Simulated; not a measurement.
Cost and result for the atomization energy of CH₇NSSi₂ (`N[SiH]1[SiH2]CS1`) (12 atoms, 12 bonds).

```xyz
12

N    -2.222   -0.274    0.972
Si   -0.538   -0.476    0.812
Si    0.529   -0.402   -1.251
C     1.717    0.806   -0.392
S     0.701    1.290    1.060
H    -2.720   -0.620    1.774
H    -2.730    0.441    0.479
H    -0.206   -1.566    1.769
H    -0.294    0.334   -2.253
H     1.158   -1.566   -1.940
H     2.644    0.338   -0.059
H     1.963    1.696   -0.973
```

Charge 0, multiplicity 1. The geometry is a stationary point of PBE0-D4/def2-TZVP. It is one conformer, not always the lowest. Program: an electronic-structure code. All runs use 4 threads of an Arm Neoverse V2 on a shared host. Times are those of one run each, without the atoms' runs, and a repeat can differ threefold. Electronic energies, without spin–orbit coupling; frozen cores. CCSD(T)/CBS adds CCSD(T) − MP2 in def2-TZVPP to the MP2 limit, and its time is that of the two runs behind it. T1 = 0.013. B3LYP takes the VWN-RPA correlation (the form of Gaussian; ORCA's B3LYP/G).

CCSD(T)/CBS is a level of theory with its own doubt, some kJ/mol a heavy atom from the limit and from the frozen cores, so smaller differences don't rank the functionals.

| level | functions | wall time |
| --- | --- | --- |
| PBE-D4/def2-TZVPP (with forces) | 286 | 2.8 s |
| PBE0-D4/def2-TZVPP | 286 | 3.7 s |
| r2SCAN-D4/def2-TZVPP (with forces) | 286 | 5.5 s |
| B3LYP-D4/def2-TZVPP (with forces) | 286 | 6 s |
| B2PLYP/def2-TZVPP | 286 | 6.5 s |
| ωB97X-V/def2-TZVPP | 286 | 9.5 s |
| ωB97M-V/def2-TZVPP (with forces) | 286 | 14 s |
| MP2/def2-QZVPP | 534 | 25 s |
| CCSD(T)/def2-TZVPP | 286 | 3.1 min |
| CCSD(T)/CBS(def2) | – | 3.5 min |

(1) What atomization energy does each give, and how far from CCSD(T)/CBS? (Best estimate.)

## Answers

(1) The program gave:
```tsv
level	atomization (kcal/mol)	difference from CCSD(T)/CBS	per bond
PBE-D4/def2-TZVPP (with forces)	989.5	11.7	1.0
PBE0-D4/def2-TZVPP	977.4	-0.4	0.0
r2SCAN-D4/def2-TZVPP (with forces)	977.7	-0.1	0.0
B3LYP-D4/def2-TZVPP (with forces)	975.5	-2.3	-0.2
B2PLYP/def2-TZVPP	961.3	-16.5	-1.4
ωB97X-V/def2-TZVPP	985.8	8.0	0.7
ωB97M-V/def2-TZVPP (with forces)	981.7	3.9	0.3
MP2/def2-QZVPP	974.0	-3.8	-0.3
CCSD(T)/def2-TZVPP	946.3	-31.5	-2.6
CCSD(T)/CBS(def2)	977.8	0.0	0.0
```

In def2-TZVPP, CCSD(T) changes the Hartree–Fock value by +248.5 kcal/mol (the triples alone add +15.2 kcal/mol) and MP2 changes it by +257.5 kcal/mol; breaking electron pairs costs correlation energy, which Hartree–Fock lacks. From PBE to PBE0 (25 % exact exchange), in def2-TZVPP and without D4, the atomization energy moves by −11.0 kcal/mol: exact exchange takes away binding that semilocal exchange gives to molecules. The D4 term adds +13.1 kcal/mol with B3LYP and +6.9 kcal/mol with PBE0; it sums over pairs of atoms, weighted by their polarisabilities, and B3LYP, whose exchange is more repulsive, gets the larger term.
